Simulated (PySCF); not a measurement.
Isomers of C5H3N3S, mass 137.005 u with the commonest isotopes. Method: PBE0/def2-SVPD in PySCF (dipole) on a GFN2-xTB geometry, gas phase. One conformer each, none proved a minimum here; rigid rotors.

Problem. Order these by rotational constant B, largest first.
A. `[H]/[N:9]=[CH:8]\[c:7]1[c:3]([C:2]#[N:1])[s:4][n:5][cH:6]1` with C6–C7–C8–N9 180°
B. `[CH:1]#[C:2][c:3]1[n:4][s:5][c:6]([N:7]=[CH2:8])[n:9]1` with S5–C6–N7–C8 136°
C. `[CH2:1]=[CH:2][c:3]1[n:4][s:5][n:6][c:7]1[C:8]#[N:9]` with C1–C2–C3–N4 0°
D. `[CH2:1]=[CH:2][c:3]1[n:4][c:5]([C:6]#[N:7])[n:8][s:9]1` with C1–C2–C3–N4 180°
E. `[N:1]#[C:2]/[CH:3]=[CH:4]/[c:5]1[cH:6][n:7][s:8][n:9]1` with C3–C4–C5–C6 180°

Solution. C (1550 MHz), A (1423 MHz), B (1021 MHz), D (911.7 MHz), E (625.5 MHz).

Problem. Order these by rotational constant C, smallest first.
A. `[CH2:1]=[CH:2][c:3]1[n:4][c:5]([C:6]#[N:7])[n:8][s:9]1` with C1–C2–C3–N4 180°
B. `[N:1]#[C:2]/[CH:3]=[CH:4]/[c:5]1[cH:6][n:7][s:8][n:9]1` with C3–C4–C5–C6 180°
C. `[H]/[N:9]=[CH:8]\[c:7]1[c:3]([C:2]#[N:1])[s:4][n:5][cH:6]1` with C6–C7–C8–N9 180°
D. `[CH2:1]=[CH:2][c:3]1[n:4][s:5][n:6][c:7]1[C:8]#[N:9]` with C1–C2–C3–N4 0°
E. `[CH:1]#[C:2][c:3]1[n:4][s:5][c:6]([N:7]=[CH2:8])[n:9]1` with S5–C6–N7–C8 136°

Solution. B (569.2 MHz), A (741.2 MHz), E (764.2 MHz), D (816.0 MHz), C (852.1 MHz).

Problem. Order these by radius of gyration √(Σ m r²/M), largest first.
A. `[N:1]#[C:2]/[CH:3]=[CH:4]/[c:5]1[cH:6][n:7][s:8][n:9]1` with C3–C4–C5–C6 180°
B. `[CH2:1]=[CH:2][c:3]1[n:4][s:5][n:6][c:7]1[C:8]#[N:9]` with C1–C2–C3–N4 0°
C. `[CH:1]#[C:2][c:3]1[n:4][s:5][c:6]([N:7]=[CH2:8])[n:9]1` with S5–C6–N7–C8 136°
D. `[CH2:1]=[CH:2][c:3]1[n:4][c:5]([C:6]#[N:7])[n:8][s:9]1` with C1–C2–C3–N4 180°
E. `[H]/[N:9]=[CH:8]\[c:7]1[c:3]([C:2]#[N:1])[s:4][n:5][cH:6]1` with C6–C7–C8–N9 180°

Solution. A (2.546 Å), D (2.231 Å), C (2.203 Å), B (2.126 Å), E (2.081 Å).

```tsv
SMILES	point group	Ia (u·Å²)	Ib (u·Å²)	Ic (u·Å²)	κ	μa (D)	μb (D)	μc (D)
N#C/C=C/c1cnsn1	Cs	79.84	807.97	887.81	-0.98	3.34	0.58	0.00
[H]/N=C\c1cnsc1C#N	Cs	238.02	355.09	593.11	-0.10	2.67	1.73	0.00
C=Cc1nc(C#N)ns1	Cs	127.49	554.33	681.82	-0.89	6.33	0.34	0.00
C#Cc1nsc(N=C)n1	C1	174.33	494.80	661.29	-0.76	2.06	1.70	0.94
C=Cc1nsnc1C#N	Cs	293.26	326.06	619.32	0.62	2.26	2.55	0.00
```

Cost: 5 timed runs behind this (TDDFT PBE0/def2-SVPD; inputs of 12 atoms) needed 38 to 62 s of wall time each (median 41 s), on one thread of Arm Neoverse N1 or Arm Neoverse V1. The hosts were shared with other jobs, which can slow a run.
